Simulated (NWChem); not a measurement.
System: C₂H₄O₂; SMILES O1COC1

NWChem input:

```
start job
memory heap 200 mb stack 900 mb global 1100 mb
geometry units angstroms noautosym nocenter noautoz
  C      0.968922     0.000000     0.000000
  O      0.000000    -1.024093     0.000000
  C     -0.968922     0.000000     0.000000
  O      0.000000     1.024093     0.000000
  H      1.607489     0.000000    -0.906781
  H      1.607489     0.000000     0.906781
  H     -1.607489     0.000000     0.906781
  H     -1.607489     0.000000    -0.906781
end
basis spherical
  C library 6-31+g*
  O library 6-31+g*
  H library 6-31+g*
end
dft
  xc pbe0
  iterations 150
end
property
  response 1 0.0
end
task dft property
```

NWChem printed, in part:

```
             Northwest Computational Chemistry Package (NWChem) 7.3.0
             --------------------------------------------------------

                             Geometry "geometry" -> ""
                             -------------------------

 Output coordinates in angstroms (scale by  1.889725989 to convert to a.u.)

  No.       Tag          Charge          X              Y              Z
 ---- ---------------- ---------- -------------- -------------- --------------
    1 C                    6.0000     0.96892200     0.00000000     0.00000000
    2 O                    8.0000     0.00000000    -1.02409300     0.00000000
    3 C                    6.0000    -0.96892200     0.00000000     0.00000000
    4 O                    8.0000     0.00000000     1.02409300     0.00000000
    5 H                    1.0000     1.60748900     0.00000000    -0.90678100
    6 H                    1.0000     1.60748900     0.00000000     0.90678100
    7 H                    1.0000    -1.60748900     0.00000000     0.90678100
    8 H                    1.0000    -1.60748900     0.00000000    -0.90678100

 Effective nuclear repulsion energy (a.u.)     131.7799310138

                              NWChem Property Module
                              ----------------------

                                 NWChem DFT Module
                                 -----------------

 Summary of "ao basis" -> "ao basis" (spherical)
 ------------------------------------------------------------------------------
       Tag                 Description            Shells   Functions and Types
 ---------------- ------------------------------  ------  ---------------------
 C                          6-31+g*                  8       18   4s3p1d
 O                          6-31+g*                  8       18   4s3p1d
 H                          6-31+g*                  2        2   2s

            General Information
            -------------------
          SCF calculation type: DFT
          Wavefunction type:  closed shell.
          No. of atoms     :     8
          No. of electrons :    32
           Alpha electrons :    16
            Beta electrons :    16
          Charge           :     0
          Spin multiplicity:     1
          Use of symmetry is: off; symmetry adaption is: off
          Maximum number of iterations: 150
          AO basis - number of functions:    80
                     number of shells:    40
          Convergence on energy requested:  1.00D-06
          Convergence on density requested:  1.00D-05
          Convergence on gradient requested:  5.00D-04

              XC Information
              --------------
                         PBE0 Method XC Functional
                     Hartree-Fock (Exact) Exchange  0.250
          PerdewBurkeErnzerhof Exchange Functional  0.750
            Perdew 1991 LDA Correlation Functional  1.000 local
           PerdewBurkeErnz. Correlation Functional  1.000 non-local

             Grid Information
             ----------------
          Grid used for XC integration:  medium
          Radial quadrature: Mura-Knowles
          Angular quadrature: Lebedev.
          Tag              B.-S. Rad. Rad. Pts. Rad. Cut. Ang. Pts.
          ---              ---------- --------- --------- ---------
          C                   0.70       49          11.0       434
          O                   0.60       49           9.0       434
          H                   0.35       45          10.0       434
          Grid pruning is: on
          Number of quadrature shells:   376
          Spatial weights used:  Erf1

      Superposition of Atomic Density Guess
      -------------------------------------

 Sum of atomic energies:        -226.83339675

      Non-variational initial energy
      ------------------------------

 Total energy =    -228.972498
 1-e energy   =    -570.426655
 2-e energy   =     209.674226
 HOMO         =      -0.285196
 LUMO         =       0.045595

   convergence    iter        energy       DeltaE   RMS-Dens  Diis-err
 ---------------- ----- ----------------- --------- --------- ---------
 d= 0,ls=0.0,diis     1   -228.6501894259 -3.60D+02  1.58D-02  9.64D-01
 d= 0,ls=0.0,diis     2   -228.6012809689  4.89D-02  8.10D-03  1.65D+00
 d= 0,ls=0.0,diis     3   -228.7578232335 -1.57D-01  1.31D-03  1.77D-02
 d= 0,ls=0.0,diis     4   -228.7589239141 -1.10D-03  6.27D-04  4.90D-03
 d= 0,ls=0.0,diis     5   -228.7594671379 -5.43D-04  6.35D-05  3.15D-05
  Resetting Diis
 d= 0,ls=0.0,diis     6   -228.7594713399 -4.20D-06  5.41D-06  1.41D-07
 d= 0,ls=0.0,diis     7   -228.7594713587 -1.87D-08  1.60D-06  9.93D-09

         Total DFT energy =     -228.759471358674
      One electron energy =     -572.779443058606
           Coulomb energy =      241.513999951046
    Exchange-Corr. energy =      -29.273959264898
 Nuclear repulsion energy =      131.779931013783

 Numeric. integr. density =       32.000002255832

                       DFT Final Molecular Orbital Analysis
                       ------------------------------------

[...]

 DFT Linear Response polarizability / au
 Frequency  =       0.0000000 / au
              X              Y              Z
 -----------------------------------------------
 X      35.8060640     -0.0000000     -0.0000000
 Y      -0.0000000     24.1700052      0.0000001
 Z      -0.0000000      0.0000001     27.5774422
 -----------------------------------------------
 Eigenvalues =      35.8060640     24.1700052     27.5774422
 Isotropic   =      29.1845038
 Anisotropic =      10.3614359
 -----------------------------------------------

 Magnetic Dipole Response Matrix (nonzero elements):

 Exiting AOResponse driver routine
```

Level: PBE0/6-31+G* (spherical d). Structure relaxed at the PBE0/def2-SVP level.
